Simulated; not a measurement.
Values are calculated unless marked as measured or tabulated.
Ionisation of neutral actinium, [Rn] 6d1 7s2, to [Rn] 7s2 as the strength of local exchange is varied. Code: a radial shooting solver on a logarithmic mesh with Libxc functionals. Model: Dirac Kohn-Sham, Slater X-alpha exchange (alpha = 2/3 is LDA exchange), no correlation, spin-unpolarised, spherical densities, point nucleus; open shells are shared between the two j in proportion to 2j + 1.

alpha  E(Ac) (hartree)  exchange (hartree)  IE (eV)  -e of the level emptied (eV)  <r> of it (bohr)
0.591      -25715.0094           -378.5247    3.747                 0.964 (6d5/2)             4.021
0.612      -25728.4630           -392.1800    3.887                 1.066 (6d5/2)             3.957
0.63       -25740.0003           -403.8957    4.009                 1.156 (6d5/2)             3.906
0.667      -25763.7321           -428.0103    4.265                 1.347 (6d5/2)             3.808
0.706      -25788.7703           -453.4756    4.542                 1.559 (6d5/2)             3.714
0.759      -25822.8355           -488.1599    4.931                 1.862 (6d5/2)             3.600
0.769      -25829.2679           -494.7142    5.006                 1.922 (6d5/2)             3.579
1.019      -25990.5963           -659.6036    7.041                 3.592 (6d5/2)             3.179

NIST Atomic Spectra Database: 5.380 eV (measured). The Delta-SCF value meets it near alpha = 0.81. Spin polarisation and multiplet splitting are left out, so open shells lie too high by an amount that depends on their filling. Sharing an open shell by 2j + 1 raises it above the true ground level by a part of the spin-orbit splitting, which enters the differences from NIST.

Beside tabulated values, note that spin-unpolarised runs miss the spin-polarisation part of the exchange energy of open shells.

Cost: 16 timed runs behind this needed 0.17 to 0.18 s of wall time each (median 0.18 s), on one thread (processor not recorded).
